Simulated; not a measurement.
Born–Oppenheimer molecular dynamics of BBrFH₃ (6 atoms, charge 0, multiplicity 1). It starts at the highest image of a converged band, a first-order saddle point between two minima.

These are results of an electronic-structure code, RKS B3LYP/def2-SVP, not measurements.

| Quantity | Value |
| --- | --- |
| ensemble | NVE (velocity Verlet) |
| time step | 0.5 fs |
| steps asked | 200 |
| starting velocities drawn for | 300 K |
| seed | 7465 |

Frames 2.5 fs apart, positions in Å.

Velocities at 35 fs (Å/ps):

```
B 2.42 -13.15 -2.00
F -0.07 7.05 5.68
H -16.11 -9.97 4.79
H -1.79 -3.57 2.76
Br -0.01 0.13 -1.32
H -5.85 11.24 11.78
```

```xyz
6
Properties=species:S:1:pos:R:3 time_fs=35 energy_less_start_eV=-0.071 T=440
B 0.011 -0.475 -0.049
F 0.008 0.178 1.671
H 1.038 0.004 -0.532
H -0.992 -0.019 -0.512
Br 0.082 -2.309 0.540
H -0.003 -0.703 1.927
6
Properties=species:S:1:pos:R:3 time_fs=37.5 energy_less_start_eV=-0.112 T=517
B 0.018 -0.503 -0.057
F 0.007 0.198 1.685
H 0.997 -0.030 -0.508
H -1.005 -0.036 -0.496
Br 0.082 -2.309 0.537
H -0.018 -0.715 1.983
6
Properties=species:S:1:pos:R:3 time_fs=40 energy_less_start_eV=-0.080 T=456
B 0.022 -0.522 -0.070
F 0.007 0.219 1.698
H 0.996 -0.061 -0.481
H -1.026 -0.074 -0.464
Br 0.082 -2.311 0.534
H -0.031 -0.709 2.052
6
Properties=species:S:1:pos:R:3 time_fs=42.5 energy_less_start_eV=-0.172 T=632
B 0.021 -0.533 -0.085
F 0.007 0.235 1.714
H 1.057 -0.074 -0.471
H -1.048 -0.127 -0.423
Br 0.082 -2.314 0.531
H -0.039 -0.617 2.099
6
Properties=species:S:1:pos:R:3 time_fs=45 energy_less_start_eV=-0.121 T=536
B 0.019 -0.536 -0.102
F 0.006 0.253 1.729
H 1.119 -0.083 -0.463
H -1.075 -0.175 -0.390
Br 0.082 -2.318 0.528
H -0.047 -0.543 2.163
6
Properties=species:S:1:pos:R:3 time_fs=47.5 energy_less_start_eV=-0.121 T=534
B 0.022 -0.533 -0.122
F 0.006 0.276 1.743
H 1.125 -0.100 -0.449
H -1.105 -0.206 -0.373
Br 0.082 -2.323 0.526
H -0.059 -0.539 2.267
6
Properties=species:S:1:pos:R:3 time_fs=50 energy_less_start_eV=-0.134 T=560
B 0.028 -0.525 -0.142
F 0.005 0.297 1.760
H 1.084 -0.113 -0.440
H -1.118 -0.214 -0.377
Br 0.082 -2.330 0.524
H -0.064 -0.478 2.324
6
Properties=species:S:1:pos:R:3 time_fs=52.5 energy_less_start_eV=-0.121 T=536
B 0.028 -0.518 -0.158
F 0.005 0.317 1.778
H 1.059 -0.096 -0.455
H -1.101 -0.200 -0.400
Br 0.082 -2.337 0.522
H -0.065 -0.378 2.343
6
Properties=species:S:1:pos:R:3 time_fs=55 energy_less_start_eV=-0.211 T=707
B 0.022 -0.514 -0.171
F 0.005 0.341 1.794
H 1.077 -0.043 -0.496
H -1.071 -0.164 -0.440
Br 0.083 -2.345 0.520
H -0.072 -0.359 2.414
6
Properties=species:S:1:pos:R:3 time_fs=57.5 energy_less_start_eV=-0.151 T=594
B 0.018 -0.514 -0.181
F 0.004 0.367 1.810
H 1.086 0.015 -0.540
H -1.055 -0.108 -0.493
Br 0.083 -2.353 0.518
H -0.077 -0.343 2.472
6
Properties=species:S:1:pos:R:3 time_fs=60 energy_less_start_eV=-0.160 T=608
B 0.019 -0.512 -0.191
F 0.004 0.390 1.830
H 1.050 0.045 -0.565
H -1.049 -0.049 -0.547
Br 0.083 -2.360 0.516
H -0.074 -0.268 2.458
6
Properties=species:S:1:pos:R:3 time_fs=62.5 energy_less_start_eV=-0.116 T=523
B 0.020 -0.510 -0.202
F 0.004 0.415 1.847
H 0.993 0.045 -0.566
H -1.031 -0.010 -0.583
Br 0.084 -2.367 0.514
H -0.075 -0.241 2.474
```

Of the whole run (100 fs, mean temperature of the second half 530 K): The conserved energy stayed within 0.18 meV per atom of its start (net change 0.014 meV per atom), so the integration is sound. The kinetic energy rose, since the run started high on the potential surface and went downhill. It ends in pieces (BBrH2 + FH), so much of that is their flight and rotation, not heat. A run of 0.1 ps of so small a system gives no equilibrium averages. The orbitals stay closed-shell, which can raise the energy where a bond breaks towards radicals; this wasn't checked here.

Run time: 8.4 min on 1 thread of Arm Neoverse V1, with other jobs on the host, peak memory 0.16 GiB.
